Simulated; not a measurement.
`FB(F)C[SiH3]` + NH₃ → `NB(F)F` + `C[SiH3]`  (ligand exchange at a B–C bond)

Program: an electronic-structure code. Geometries: PBE0-D4/def2-TZVP. ΔE: electronic, gas phase. CCSD(T)/CBS is the MP2 limit (def2-TZVPP, def2-QZVPP) plus CCSD(T) − MP2 in def2-TZVPP, frozen cores. This one scheme is used for every species. Functionals use def2-TZVPP. B3LYP here is the variant with VWN-RPA as its local correlation; programs differ in this. Each species was taken in one conformer, which may not be the lowest.

```
         level  ΔE (kJ/mol)
       ωB97X-V        -93.1
          PBE0        -95.3
         B3LYP       -100.8
MP2/def2-QZVPP        -91.4
```

(1) What does CCSD(T)/CBS give? (Best estimate.)

Largest T1 diagnostic among the species: 0.012.

Results:

(1) The program gave: -90.7 kJ/mol. The listed levels differ from it by -2.4, -4.6, -10.1, -0.7 kJ/mol.

The D4 term adds +3.7 kJ/mol with B3LYP and +2.2 kJ/mol with PBE0; it sums over pairs of atoms, weighted by their polarisabilities, and B3LYP, whose exchange is more repulsive, gets the larger term. In def2-TZVPP, CCSD(T) changes the Hartree–Fock value by +15.1 kJ/mol (the triples alone add +2.3 kJ/mol) and MP2 changes it by +14.7 kJ/mol.

CCSD(T)/CBS has its own doubt, a few kJ/mol and more with outer-core shells, so smaller differences from it don't rank the levels.

Wall times of runs on species here (4 to 10 atoms): PBE0-D4/def2-TZVPP single point (4 runs), 0.46 to 2.3 s each; PBE0-D4/def2-TZVP vibrational analysis (3 runs), 7.5 to 53 s each. They ran on 2 to 4 threads of various AMD EPYC and Arm Neoverse processors (where recorded). Some hosts were shared, so the times are rough. The program was a development build.
